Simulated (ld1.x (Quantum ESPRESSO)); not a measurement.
# Logarithmic derivatives: Si (Z = 14), TM

```json
{
 "Element": "Si (Z = 14)",
 "Generator": "ld1.x (Quantum ESPRESSO) 7.5",
 "Type": "norm-conserving Troullier–Martins (Kleinman–Bylander form)",
 "Functional": "LDA (PZ)",
 "Relativity": "scalar-relativistic",
 "Frozen core": "[He]",
 "Valence charge": "12",
 "Reference configuration": "2s2 2p6 3s2 3p2",
 "Partial waves": "2s (bound): rc 0.75 bohr; 2p (bound): rc 0.75 bohr; 3d channel at -0.1 Ry: rc 0.70 bohr",
 "Local potential": "the d channel",
 "Core correction": "none"
}
```

Occupied shells without a wave of their own: 3p, 3s. They enter only through the test configuration that unscreens the potential.

The phase is arctan(r·u′/u) with u = r·R(r), unwrapped; energies in Ry, scanned from -12 to 5 Ry. A pole is an energy at which the radial function vanishes at the test radius. The pseudo phase is shifted by a multiple of π to meet the all-electron one at the reference energy, and phase errors are pseudo minus all-electron; the curves can meet again beyond the range given. Levels narrower than the energy grid can be missing from the lists of poles.

| channel | radius (bohr) | reference energy (Ry) | poles, all-electron | poles, pseudo | unbroken range about the reference energy with phases within 0.05 rad | phase error 1 Ry above the reference energy (rad) |
| --- | --- | --- | --- | --- | --- | --- |
| s | 0.85 | -10.20 | -5.72 | -5.76 | the whole range | -0.000 |
| p | 0.85 | -7.03 | -3.63 | -3.61 | the whole range | +0.000 |
| d | 0.85 | -0.10 | none | none | the whole range | +0.000 |

Phases in the s channel:

```json
{"E (Ry)": "-12.00", "all-electron": "-0.279", "pseudo": "-0.282"}
{"E (Ry)": "-11.76", "all-electron": "-0.420", "pseudo": "-0.422"}
{"E (Ry)": "-11.52", "all-electron": "-0.554", "pseudo": "-0.555"}
{"E (Ry)": "-11.28", "all-electron": "-0.676", "pseudo": "-0.677"}
{"E (Ry)": "-11.04", "all-electron": "-0.786", "pseudo": "-0.787"}
{"E (Ry)": "-10.80", "all-electron": "-0.883", "pseudo": "-0.883"}
{"E (Ry)": "-10.56", "all-electron": "-0.968", "pseudo": "-0.968"}
{"E (Ry)": "-10.32", "all-electron": "-1.042", "pseudo": "-1.042"}
{"E (Ry)": "-10.08", "all-electron": "-1.106", "pseudo": "-1.106"}
{"E (Ry)": "-9.84", "all-electron": "-1.162", "pseudo": "-1.162"}
{"E (Ry)": "-9.60", "all-electron": "-1.211", "pseudo": "-1.211"}
{"E (Ry)": "-9.36", "all-electron": "-1.254", "pseudo": "-1.254"}
{"E (Ry)": "-9.12", "all-electron": "-1.292", "pseudo": "-1.292"}
{"E (Ry)": "-8.88", "all-electron": "-1.326", "pseudo": "-1.326"}
{"E (Ry)": "-8.64", "all-electron": "-1.356", "pseudo": "-1.357"}
{"E (Ry)": "-8.40", "all-electron": "-1.384", "pseudo": "-1.384"}
{"E (Ry)": "-8.16", "all-electron": "-1.408", "pseudo": "-1.409"}
{"E (Ry)": "-7.92", "all-electron": "-1.431", "pseudo": "-1.431"}
{"E (Ry)": "-7.68", "all-electron": "-1.451", "pseudo": "-1.452"}
{"E (Ry)": "-7.44", "all-electron": "-1.470", "pseudo": "-1.471"}
{"E (Ry)": "-7.20", "all-electron": "-1.487", "pseudo": "-1.488"}
{"E (Ry)": "-6.96", "all-electron": "-1.503", "pseudo": "-1.505"}
{"E (Ry)": "-6.72", "all-electron": "-1.518", "pseudo": "-1.520"}
{"E (Ry)": "-6.48", "all-electron": "-1.532", "pseudo": "-1.534"}
{"E (Ry)": "-6.24", "all-electron": "-1.545", "pseudo": "-1.547"}
{"E (Ry)": "-6.00", "all-electron": "-1.557", "pseudo": "-1.559"}
{"E (Ry)": "-5.76", "all-electron": "-1.569", "pseudo": "-1.571"}
{"E (Ry)": "-5.52", "all-electron": "-1.580", "pseudo": "-1.582"}
{"E (Ry)": "-5.28", "all-electron": "-1.590", "pseudo": "-1.592"}
{"E (Ry)": "-5.04", "all-electron": "-1.600", "pseudo": "-1.602"}
{"E (Ry)": "-4.80", "all-electron": "-1.609", "pseudo": "-1.611"}
{"E (Ry)": "-4.56", "all-electron": "-1.618", "pseudo": "-1.620"}
{"E (Ry)": "-4.32", "all-electron": "-1.626", "pseudo": "-1.629"}
{"E (Ry)": "-4.08", "all-electron": "-1.634", "pseudo": "-1.637"}
{"E (Ry)": "-3.84", "all-electron": "-1.642", "pseudo": "-1.645"}
{"E (Ry)": "-3.60", "all-electron": "-1.650", "pseudo": "-1.653"}
{"E (Ry)": "-3.36", "all-electron": "-1.657", "pseudo": "-1.661"}
{"E (Ry)": "-3.12", "all-electron": "-1.664", "pseudo": "-1.668"}
{"E (Ry)": "-2.88", "all-electron": "-1.671", "pseudo": "-1.675"}
{"E (Ry)": "-2.64", "all-electron": "-1.678", "pseudo": "-1.682"}
{"E (Ry)": "-2.40", "all-electron": "-1.684", "pseudo": "-1.689"}
{"E (Ry)": "-2.16", "all-electron": "-1.691", "pseudo": "-1.695"}
{"E (Ry)": "-1.92", "all-electron": "-1.697", "pseudo": "-1.702"}
{"E (Ry)": "-1.68", "all-electron": "-1.703", "pseudo": "-1.708"}
{"E (Ry)": "-1.44", "all-electron": "-1.709", "pseudo": "-1.714"}
{"E (Ry)": "-1.20", "all-electron": "-1.715", "pseudo": "-1.721"}
{"E (Ry)": "-0.96", "all-electron": "-1.721", "pseudo": "-1.727"}
{"E (Ry)": "-0.72", "all-electron": "-1.726", "pseudo": "-1.733"}
{"E (Ry)": "-0.48", "all-electron": "-1.732", "pseudo": "-1.739"}
{"E (Ry)": "-0.24", "all-electron": "-1.738", "pseudo": "-1.745"}
{"E (Ry)": "0.00", "all-electron": "-1.743", "pseudo": "-1.751"}
{"E (Ry)": "0.24", "all-electron": "-1.749", "pseudo": "-1.757"}
{"E (Ry)": "0.48", "all-electron": "-1.754", "pseudo": "-1.763"}
{"E (Ry)": "0.72", "all-electron": "-1.760", "pseudo": "-1.768"}
{"E (Ry)": "0.96", "all-electron": "-1.765", "pseudo": "-1.774"}
{"E (Ry)": "1.20", "all-electron": "-1.771", "pseudo": "-1.780"}
{"E (Ry)": "1.44", "all-electron": "-1.776", "pseudo": "-1.786"}
{"E (Ry)": "1.68", "all-electron": "-1.782", "pseudo": "-1.792"}
{"E (Ry)": "1.92", "all-electron": "-1.787", "pseudo": "-1.798"}
{"E (Ry)": "2.16", "all-electron": "-1.793", "pseudo": "-1.804"}
{"E (Ry)": "2.40", "all-electron": "-1.798", "pseudo": "-1.811"}
{"E (Ry)": "2.64", "all-electron": "-1.804", "pseudo": "-1.817"}
{"E (Ry)": "2.88", "all-electron": "-1.810", "pseudo": "-1.823"}
{"E (Ry)": "3.12", "all-electron": "-1.815", "pseudo": "-1.830"}
{"E (Ry)": "3.36", "all-electron": "-1.821", "pseudo": "-1.836"}
{"E (Ry)": "3.60", "all-electron": "-1.827", "pseudo": "-1.843"}
{"E (Ry)": "3.84", "all-electron": "-1.833", "pseudo": "-1.850"}
{"E (Ry)": "4.08", "all-electron": "-1.839", "pseudo": "-1.857"}
{"E (Ry)": "4.32", "all-electron": "-1.845", "pseudo": "-1.864"}
{"E (Ry)": "4.56", "all-electron": "-1.851", "pseudo": "-1.871"}
{"E (Ry)": "4.80", "all-electron": "-1.857", "pseudo": "-1.879"}
```

The calculation behind this took 1.4 s (wall time) on one thread (processor not recorded).
